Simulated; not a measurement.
Reactions of `C[CH2][In]([OH])[SH]`.

Isolated molecules relaxed with PBE0-D4/def2-TZVP; ΔE leaves out vibrations. CBS: MP2 limit from def2 TZ/QZ plus the TZ coupled-cluster correction, frozen cores. This one scheme is used for every species. DFT in def2-TZVPP. B3LYP here is the variant with VWN-RPA as its local correlation; programs differ in this. def2 core potentials past Kr. For In outer-core shells are correlated without core-valence functions, which leaves a few kJ/mol of doubt a bond. One conformer a species, not always the lowest.

```
                                                                                   reaction  B3LYP-D4 (eV)  r2SCAN-D4 (eV)  MP2/CBS(def2) (eV)  B2PLYP (eV)
                    `C[CH2][In]([OH])[SH]` + `CC(C)=CF` → `[OH][In]([F])[SH]` + `CCC=C(C)C`          -1.15           -1.14               -1.25        -1.17
`C[CH2][In]([OH])[SH]` + `C[CH](C)[AlH][OH]` → `C[CH2][In]([OH])[OH]` + `C[CH](C)[AlH][SH]`           0.86            0.83                0.83         0.86
                           `C[CH2][In]([OH])[SH]` + `COCS` → `[OH][In]([SH])[SH]` + `CCCOC`          -1.19           -1.22               -1.19        -1.23
                    `C[CH2][In]([OH])[SH]` + `CO[SiH3]` → `C[O][In]([OH])[SH]` + `CC[SiH3]`           0.60            0.56                0.65         0.61
                                 `C[CH2][In]([OH])[SH]` + H₂O → `[OH][In]([OH])[SH]` + `CC`          -0.50           -0.51               -0.40        -0.54
        `C[CH2][In]([OH])[SH]` + `[SiH3]OB(Cl)Cl` → `[OH][In]([SH])[O][SiH3]` + `CCB(Cl)Cl`           0.67            0.62                0.61         0.64
     `C[CH2][In]([OH])[SH]` + `O[SiH](F)[AlH2]` → `[OH][In]([OH])[SH]` + `CC[SiH](F)[AlH2]`           0.69            0.65                0.74         0.70
                       `C[CH2][In]([OH])[SH]` + `COC(=O)O` → `CCOC(=O)OC` + `[OH][InH][SH]`           0.43            0.44                0.65         0.48
                                `C[CH2][In]([OH])[SH]` + NH₃ → `[NH2][In]([OH])[SH]` + `CC`          -0.27           -0.27               -0.24        -0.30
                      `C[CH2][In]([OH])[SH]` + `O[SiH2]O` → `CC[SiH](O)O` + `[OH][InH][SH]`          -0.26           -0.30               -0.14        -0.22
```

**Question.** Give the CCSD(T)/CBS values in the same order. (An estimate is asked.)

**Answer.** The program gave: -1.20, 0.81, -1.21, 0.60, -0.44, 0.59, 0.70, 0.53, -0.26, -0.20 eV.

Largest T1 diagnostic: 0.016, for `[OH][In]([OH])[SH]`.

Wall times of runs on species here (3 to 18 atoms): PBE0-D4/def2-TZVPP single point (28 runs), 0.2 to 6 s each on 2 to 4 threads, plus one NVIDIA H100 GPU for 3 of the runs; r2SCAN-D4/def2-TZVPP single point (28 runs), 0.45 to 7.5 s each on 2 to 4 threads, plus one NVIDIA H100 GPU for 3 of the runs; PBE0-D4/def2-TZVP relaxation (28 runs), 0.8 s to 2.2 min each on 2 to 4 threads, plus one NVIDIA H100 GPU for 4 of the runs; PBE0-D4/def2-TZVP vibrational analysis (19 runs), 0.8 s to 4.6 min each on 2 to 4 threads. They ran on various AMD EPYC, Arm Neoverse and Intel Xeon processors (where recorded). Some hosts and some GPUs were shared, and the program was a development build.
